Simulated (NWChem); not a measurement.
System: C3H8BN; SMILES of its parts BC.CC#N

Parts of the log:

```
             Northwest Computational Chemistry Package (NWChem) 7.3.0
             --------------------------------------------------------

                             Geometry "geometry" -> ""
                             -------------------------

 Output coordinates in angstroms (scale by  1.889725989 to convert to a.u.)

  No.       Tag          Charge          X              Y              Z
 ---- ---------------- ---------- -------------- -------------- --------------
    1 B                    5.0000     0.68413300     1.46049400     0.05305000
    2 H                    1.0000     1.43020300     1.59381000    -0.89719900
    3 H                    1.0000     1.27516600     1.60412700     1.10540100
    4 C                    6.0000    -0.70221300     2.29618200    -0.05861000
    5 H                    1.0000    -1.39126000     2.11351100     0.77801200
    6 H                    1.0000    -1.25402400     2.10491200    -0.98973800
    7 H                    1.0000    -0.46543200     3.36797100    -0.04542600
    8 C                    6.0000    -0.24453600    -2.61654100     0.00282300
    9 C                    6.0000     0.07942000    -1.19634100     0.02036300
   10 N                    7.0000     0.34313600    -0.07367200     0.03468200
   11 H                    1.0000    -1.32792900    -2.75241600    -0.07495800
   12 H                    1.0000     0.10719000    -3.09335500     0.92332400
   13 H                    1.0000     0.23569500    -3.10063500    -0.85357800

 Effective nuclear repulsion energy (a.u.)     148.3640597005

                              NWChem Property Module
                              ----------------------

  itol2e modified to match energy
  convergence criterion.

                                 NWChem DFT Module
                                 -----------------

 Summary of "ao basis" -> "ao basis" (spherical)
 ------------------------------------------------------------------------------
       Tag                 Description            Shells   Functions and Types
 ---------------- ------------------------------  ------  ---------------------
 B                          pcsseg-1                 7       17   3s3p1d
 H                          pcsseg-1                 3        5   2s1p
 C                          pcsseg-1                 7       17   3s3p1d
 N                          pcsseg-1                 7       17   3s3p1d

  itol2e modified to match energy
  convergence criterion.

            General Information
            -------------------
          SCF calculation type: DFT
          Wavefunction type:  closed shell.
          No. of atoms     :    13
          No. of electrons :    38
           Alpha electrons :    19
            Beta electrons :    19
          Charge           :     0
          Spin multiplicity:     1
          Use of symmetry is: off; symmetry adaption is: off
          Maximum number of iterations: 150
          AO basis - number of functions:   125
                     number of shells:    59
          Convergence on energy requested:  1.00D-07
          Convergence on density requested:  1.00D-05
          Convergence on gradient requested:  5.00D-04

              XC Information
              --------------
                        Slater Exchange Functional  1.000 local
                      VWN V Correlation Functional  1.000 local

             Grid Information
             ----------------
          Grid used for XC integration:  fine
          Radial quadrature: Mura-Knowles
          Angular quadrature: Lebedev.
          Tag              B.-S. Rad. Rad. Pts. Rad. Cut. Ang. Pts.
          ---              ---------- --------- --------- ---------
          B                   0.85       70          12.0       590
          H                   0.35       60          15.0       590
          C                   0.70       70          14.0       590
          N                   0.65       70          10.0       590
          Grid pruning is: on
          Number of quadrature shells:   830
          Spatial weights used:  Erf1

      Superposition of Atomic Density Guess
      -------------------------------------

 Sum of atomic energies:        -195.75833987

      Non-variational initial energy
      ------------------------------

 Total energy =    -198.753557
 1-e energy   =    -554.313805
 2-e energy   =     207.196188
 HOMO         =      -0.342615
 LUMO         =       0.029034

   convergence    iter        energy       DeltaE   RMS-Dens  Diis-err
 ---------------- ----- ----------------- --------- --------- ---------
 d= 0,ls=0.0,diis     1   -196.7017044750 -3.45D+02  1.43D-02  1.30D+00
 d= 0,ls=0.0,diis     2   -196.0808787752  6.21D-01  1.19D-02  5.61D+00
 d= 0,ls=0.0,diis     3   -196.7989687897 -7.18D-01  2.17D-03  3.09D-01
 d= 0,ls=0.0,diis     4   -196.8279350106 -2.90D-02  1.32D-03  5.90D-02
 d= 0,ls=0.0,diis     5   -196.8338358349 -5.90D-03  4.43D-04  8.76D-03
  Resetting Diis
 d= 0,ls=0.0,diis     6   -196.8348766748 -1.04D-03  1.15D-04  6.48D-04
 d= 0,ls=0.0,diis     7   -196.8349594346 -8.28D-05  6.93D-05  2.40D-05
 d= 0,ls=0.0,diis     8   -196.8349462637  1.32D-05  4.76D-05  1.39D-04
 d= 0,ls=0.0,diis     9   -196.8349617046 -1.54D-05  1.13D-05  1.10D-05
 d= 0,ls=0.0,diis    10   -196.8349627998 -1.10D-06  3.37D-06  5.39D-07
 d= 0,ls=0.0,diis    11   -196.8349628675 -6.77D-08  6.72D-07  1.42D-08

         Total DFT energy =     -196.834962867474
      One electron energy =     -559.124794637302
           Coulomb energy =      242.152224700234
    Exchange-Corr. energy =      -28.226452630907
 Nuclear repulsion energy =      148.364059700501

 Numeric. integr. density =       38.000001753920

                       DFT Final Molecular Orbital Analysis
                       ------------------------------------

 Vector   17  Occ=2.000000D+00  E=-2.909180D-01
              MO Center= -2.9D-01,  2.3D+00, -2.6D-02, r^2= 2.4D+00
   Bfn.  Coefficient  Atom+Function         Bfn.  Coefficient  Atom+Function
  ----- ------------  ---------------      ----- ------------  ---------------
    55      0.354124   7 H  s                35      0.278827   4 C  py
    38      0.217603   4 C  py               96      0.180116  10 N  s
    32      0.148981   4 C  py                2     -0.130405   1 B  s
    56      0.129341   7 H  s                18     -0.123729   2 H  s
    23     -0.123714   3 H  s               101      0.122366  10 N  py

 Vector   18  Occ=2.000000D+00  E=-2.378582D-01
              MO Center=  1.5D-01,  1.6D+00,  1.1D-02, r^2= 3.0D+00
   Bfn.  Coefficient  Atom+Function         Bfn.  Coefficient  Atom+Function
  ----- ------------  ---------------      ----- ------------  ---------------
     7      0.256969   1 B  px               34     -0.249106   4 C  px
    37     -0.211433   4 C  px               18      0.170075   2 H  s
    23      0.170088   3 H  s                 4      0.143251   1 B  px
    86     -0.142703   9 C  px               83     -0.141150   9 C  px
    30     -0.135259   4 C  s                35      0.132912   4 C  py

[...]

          -----------------------------------------
          Chemical Shielding Tensors (GIAO, in ppm)
          -----------------------------------------

                                NWChem CPHF Module
                                ------------------

  scftype          =     RHF
  nclosed          =       19
  nopen            =        0
  variables        =     2014
  # of vectors     =        3
  tolerance        = 0.10D-03
  level shift      = 0.00D+00
  max iterations   =       50
  max subspace     =       30

 SCF residual:    3.0068140575488215E-005

Iterative solution of linear equations
  No. of variables     2014
  No. of equations        3
  Maximum subspace       30
        Iterations       50
       Convergence  1.0D-04

   iter   nsub   residual    time
   ----  ------  --------  ---------
     1      3    1.53D-05      37.6

      Atom:    1  B
        Diamagnetic
    193.0967     -3.2355      0.7807
     -3.2355    198.9137     -0.3326
      0.7807     -0.3326    183.2894

        Paramagnetic
    -71.2833      7.5735      0.5968
      7.5735    -52.1399      0.4456
      0.5968      0.4456    -79.4718

        Total Shielding Tensor
    121.8134      4.3380      1.3775
      4.3380    146.7738      0.1130
      1.3775      0.1130    103.8176

           isotropic =     124.1349
          anisotropy =      35.0609

          Principal Components and Axis System
                 1           2           3
              147.5089    121.1842    103.7116

      1         0.1669      0.9830     -0.0771
      2         0.9859     -0.1670      0.0052
      3         0.0078      0.0769      0.9970

      Atom:    2  H
        Diamagnetic
     30.0820      1.5473     -6.0283
      1.5473     27.2497     -1.9153
     -6.0283     -1.9153     28.4689

        Paramagnetic
     -0.9082     -0.8376      3.5939
     -0.8376      2.3773      1.3647
      3.5939      1.3647     -2.2259

        Total Shielding Tensor
     29.1737      0.7097     -2.4344
      0.7097     29.6270     -0.5506
     -2.4344     -0.5506     26.2429

           isotropic =      28.3479
          anisotropy =       4.1139

          Principal Components and Axis System
                 1           2           3
               31.0905     29.0899     24.8632

      1         0.7383     -0.4655      0.4880
      2         0.5197      0.8539      0.0281
      3        -0.4298      0.2329      0.8724

      Atom:    3  C
        Diamagnetic
    252.5022     -4.3773      0.4141
     -4.3773    252.4073     -0.3649
      0.4141     -0.3649    247.4673

        Paramagnetic
    -67.8928      5.2923      0.3957
      5.2923    -64.9988      0.3629
      0.3957      0.3629    -73.3070

        Total Shielding Tensor
    184.6093      0.9150      0.8098
      0.9150    187.4085     -0.0020
      0.8098     -0.0020    174.1603

           isotropic =     182.0594
          anisotropy =       8.4384

          Principal Components and Axis System
                 1           2           3
              187.6850    184.3956    174.0975

      1         0.2893      0.9541     -0.0773
      2         0.9571     -0.2897      0.0055
      3         0.0172      0.0755      0.9970

      Atom:    4  H
        Diamagnetic
     32.2159     -1.0470     -7.3509
     -1.0470     26.6201     -0.7232
     -7.3509     -0.7232     31.5034

        Paramagnetic
      0.1309      0.3081      2.9754
      0.3081      1.7973      0.4525
      2.9754      0.4525      0.7664

        Total Shielding Tensor
     32.3468     -0.7390     -4.3755
     -0.7390     28.4174     -0.2707
     -4.3755     -0.2707     32.2698

           isotropic =      31.0114
          anisotropy =       8.5293

          Principal Components and Axis System
                 1           2           3
               36.6976     28.9182     27.4183

      1         0.7119     -0.3875      0.5857
      2        -0.0406      0.8099      0.5852
      3        -0.7011     -0.4404      0.5609

      Atom:    5  H
        Diamagnetic
     25.5917      0.7072      0.1266
      0.7072     40.4086     -0.0255
      0.1266     -0.0255     23.9268

        Paramagnetic
      2.1596     -0.3016     -0.0732
     -0.3016     -2.2168      0.0025
     -0.0732      0.0025      3.1216

        Total Shielding Tensor
     27.7513      0.4055      0.0534
      0.4055     38.1918     -0.0230
      0.0534     -0.0230     27.0485

           isotropic =      30.9972
          anisotropy =      10.8156

          Principal Components and Axis System
                 1           2           3
               38.2076     27.7398     27.0442

      1         0.0387      0.9962     -0.0780
      2         0.9992     -0.0385      0.0049
      3        -0.0019      0.0782      0.9969

      Atom:    6  C
        Diamagnetic
    244.8697      3.9728      0.0503
      3.9728    262.4992      0.2094
      0.0503      0.2094    243.9488

        Paramagnetic
    -72.6890      2.0852      0.0109
      2.0852    -63.8292      0.1150
      0.0109      0.1150    -72.9542

        Total Shielding Tensor
    172.1808      6.0579      0.0612
      6.0579    198.6700      0.3243
      0.0612      0.3243    170.9946

           isotropic =     180.6151
          anisotropy =      29.0674

          Principal Components and Axis System
                 1           2           3
              199.9934    170.9915    170.8604

      1         0.2128     -0.0717      0.9745
      2         0.9770      0.0040     -0.2131
      3         0.0114      0.9974      0.0709

      Atom:    7  C
        Diamagnetic
    257.7645      6.9156      0.1127
      6.9156    287.2767      0.3662
      0.1127      0.3662    255.8310

        Paramagnetic
   -269.0410     49.4035      0.7670
     49.4035    -50.9455      2.5752
      0.7670      2.5752   -282.3571

        Total Shielding Tensor
    -11.2765     56.3191      0.8797
     56.3191    236.3312      2.9414
      0.8797      2.9414    -26.5261

           isotropic =      66.1762
          anisotropy =     273.5956

          Principal Components and Axis System
                 1           2           3
              248.5733    -26.5783    -23.4664

      1         0.2118     -0.0769      0.9743
      2         0.9772      0.0053     -0.2121
      3         0.0111      0.9970      0.0762

      Atom:    8  N
        Diamagnetic
    319.2605      5.8672      0.1389
      5.8672    349.1142      0.2823
      0.1389      0.2823    317.0667

        Paramagnetic
   -438.8702     98.7406      1.8188
     98.7406    -45.8914      5.3653
      1.8188      5.3653   -469.1019

        Total Shielding Tensor
   -119.6097    104.6078      1.9577
    104.6078    303.2228      5.6476
      1.9577      5.6476   -152.0351

           isotropic =      10.5260
          anisotropy =     475.8521

          Principal Components and Axis System
                 1           2           3
              327.7607   -152.1564   -144.0264

      1         0.2277     -0.0773      0.9707
      2         0.9736      0.0054     -0.2280
      3         0.0124      0.9970      0.0765

      Atom:    9  H
        Diamagnetic
     36.4806      5.4338      1.1578
      5.4338     26.1831      0.3669
      1.1578      0.3669     20.2383

        Paramagnetic
     -2.5232     -2.1745     -0.4522
     -2.1745      2.2995     -0.1505
     -0.4522     -0.1505      3.8184

        Total Shielding Tensor
     33.9574      3.2593      0.7056
      3.2593     28.4827      0.2163
      0.7056      0.2163     24.0567

           isotropic =      28.8322
          anisotropy =      10.0360

          Principal Components and Axis System
                 1           2           3
               35.5229     26.9672     24.0066

      1         0.9049     -0.4195     -0.0721
      2         0.4209      0.9071      0.0043
      3         0.0636     -0.0343      0.9974

      Atom:   10  H
        Diamagnetic
     21.6349     -1.7166      3.6849
     -1.7166     30.2494     -7.6623
      3.6849     -7.6623     30.9452

        Paramagnetic
      3.3511      0.8392     -1.3350
      0.8392      0.5263      3.1427
     -1.3350      3.1427     -0.1990

        Total Shielding Tensor
     24.9860     -0.8774      2.3499
     -0.8774     30.7757     -4.5196
      2.3499     -4.5196     30.7463

           isotropic =      28.8360
          anisotropy =      10.3981

          Principal Components and Axis System
                 1           2           3
               35.7681     26.7098     24.0300

      1        -0.2090      0.4067      0.8893
      2         0.6762      0.7170     -0.1690
      3        -0.7064      0.5661     -0.4249
```

Level: LDA (Slater exchange, VWN5)/pcSseg-1, GIAO. Coordinates come from a B3LYP/6-31G* (spherical d) optimisation. The output numbers the shielded atoms by their place in the input's list. The printed shielding anisotropy is the first printed principal value minus the mean of the other two.

Question: Write an input that gives this output.

Answer: Several could match; the one computed here: the input that was run:
```
start job
memory heap 200 mb stack 900 mb global 1100 mb
geometry units angstroms noautosym nocenter noautoz
  B      0.684133     1.460494     0.053050
  H      1.430203     1.593810    -0.897199
  H      1.275166     1.604127     1.105401
  C     -0.702213     2.296182    -0.058610
  H     -1.391260     2.113511     0.778012
  H     -1.254024     2.104912    -0.989738
  H     -0.465432     3.367971    -0.045426
  C     -0.244536    -2.616541     0.002823
  C      0.079420    -1.196341     0.020363
  N      0.343136    -0.073672     0.034682
  H     -1.327929    -2.752416    -0.074958
  H      0.107190    -3.093355     0.923324
  H      0.235695    -3.100635    -0.853578
end
basis spherical
  * library pcsseg-1
end
dft
  xc slater vwn_5
  iterations 150
end
property
  shielding 10 1 2 4 5 7 8 9 10 11 12
end
task dft property
```
